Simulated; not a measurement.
Gas-phase electronic energies from the program, PBE0-D4/def2-TZVP geometries. CCSD(T)/CBS is the MP2 limit (def2-TZVPP, def2-QZVPP) plus CCSD(T) − MP2 in def2-TZVPP, frozen cores. This one scheme is used for every species. DFT in def2-TZVPP. One conformer a species, not always the lowest. Close contacts that the SMILES don't draw, and that count in the energies: H···Al 1.93 Å in `C[SiH](C)[S][AlH2]`.

`C[SiH](C)[S][AlH2]` + `BN[SiH2]C` → `BN([SiH2]C)[SiH](C)C` + `[AlH2][SH]`  (ligand exchange at the Si–S bond)

```json
{"level": "BLYP-D4", "ΔE (kcal/mol)": "3.5", "difference from CCSD(T)/CBS": "-1.7"}
{"level": "B97M-V", "ΔE (kcal/mol)": "8.1", "difference from CCSD(T)/CBS": "2.9"}
{"level": "LC-ωPBE", "ΔE (kcal/mol)": "8.3", "difference from CCSD(T)/CBS": "3.1"}
{"level": "CCSD(T)/def2-SVP", "ΔE (kcal/mol)": "3.0", "difference from CCSD(T)/CBS": "-2.2"}
{"level": "HF/def2-TZVPP", "ΔE (kcal/mol)": "2.2", "difference from CCSD(T)/CBS": "-3.0"}
{"level": "MP2/def2-TZVPP", "ΔE (kcal/mol)": "5.3", "difference from CCSD(T)/CBS": "0.1"}
{"level": "SCS-MP2/def2-TZVPP", "ΔE (kcal/mol)": "4.1", "difference from CCSD(T)/CBS": "-1.1"}
{"level": "CCSD/def2-TZVPP", "ΔE (kcal/mol)": "3.6", "difference from CCSD(T)/CBS": "-1.6"}
{"level": "CCSD(T)/def2-TZVPP", "ΔE (kcal/mol)": "4.1", "difference from CCSD(T)/CBS": "-1.1"}
{"level": "HF/def2-QZVPP", "ΔE (kcal/mol)": "2.0", "difference from CCSD(T)/CBS": "-3.2"}
{"level": "CCSD(T)/CBS", "ΔE (kcal/mol)": "5.2", "difference from CCSD(T)/CBS": "0"}
```

Largest T1 diagnostic among the species: 0.012.

At CCSD(T), def2-SVP lies −2.2 kcal/mol from the extrapolated value and def2-TZVPP −1.1 kcal/mol. In def2-TZVPP, CCSD(T) changes the Hartree–Fock value by +1.9 kcal/mol (the triples alone add +0.6 kcal/mol) and MP2 changes it by +3.1 kcal/mol. From BLYP to BHLYP (50 % exact exchange), in def2-TZVPP and without D4, ΔE moves by −1.2 kcal/mol.

CCSD(T)/CBS has its own doubt, a few kJ/mol and more with outer-core shells, so smaller differences from it don't rank the levels.

Wall times of runs on species here (5 to 21 atoms): BLYP-D4/def2-TZVPP single point (4 runs), 1.4 to 11 s each on 2 to 4 threads, plus one NVIDIA H100 GPU for one of the runs; CCSD(T)/def2-SVP single point (4 runs), 0.5 to 8 s each on 2 to 4 threads, plus one NVIDIA H100 GPU for one of the runs; MP2/def2-QZVPP single point (2 runs), 12 to 53 s each on 4 threads, plus one NVIDIA H100 GPU for one of the runs; PBE0-D4/def2-TZVP vibrational analysis (3 runs), 32 s to 4.7 min each on 2 to 4 threads. They ran on AMD EPYC 7R13 or Arm Neoverse V1 (where recorded). Some hosts and some GPUs were shared, so the times are rough. The program was a development build.
